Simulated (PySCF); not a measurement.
Gas-phase reaction: BrF + C2F5 → CF3Br + CF3

Energies from PySCF, thermal terms from the rigid-rotor harmonic-oscillator model, ideal gas at 1 bar. † marks an energy on the PBE0/def2-TZVP geometry and frequencies; other levels use their own. MP2 freezes the core. 6-31G* has spherical d functions here. Open shells (unrestricted): C2F5 (multiplicity 2), CF3 (multiplicity 2); the rest are closed-shell singlets. Br: all electrons, no relativistic terms. C2F5: computed as isolated molecules; such fragments, hydroxides, amides, oligomers or adducts are transient or little studied in the gas. MP2 isn't extrapolated to the basis-set limit; its ΔH°(298 K) is -198.4 kJ in def2-SVP and -185.9 kJ in def2-TZVPP. The harmonic model lacks anharmonicity and excited electronic states, which grow with temperature; levels with a mode under 35 cm⁻¹ are left out. Internal rotation in C2F5 is treated as a harmonic vibration of one conformer, which makes the entropy rough.

| level | ΔE electronic, kJ | ΔH°(298 K), kJ | ΔS°(298 K), J/K | ΔG°(2500 K), kJ |
|---|---|---|---|---|
| HF/6-31G* | -185 | -185 | -7 | -151 |
| HF/def2-TZVP† | -180 | -180 | -7 | -146 |
| MP2/def2-SVP† | -198 | -198 | -7 | -165 |
| PBE0/def2-QZVP† | -168 | -168 | -7 | -134 |
| PBE0/def2-SVP† | -188 | -188 | -7 | -155 |
| PBE0/def2-TZVP | -172 | -173 | -7 | -139 |
| r2SCAN/def2-TZVP† | -176 | -176 | -7 | -143 |
| LDA/def2-TZVP† | -176 | -177 | -7 | -143 |
| ωB97M-V/def2-TZVP† | -164 | -164 | -7 | -130 |
ΔH° is lowest at MP2/def2-SVP† and highest at ωB97M-V/def2-TZVP†. No reference value is set beside these.
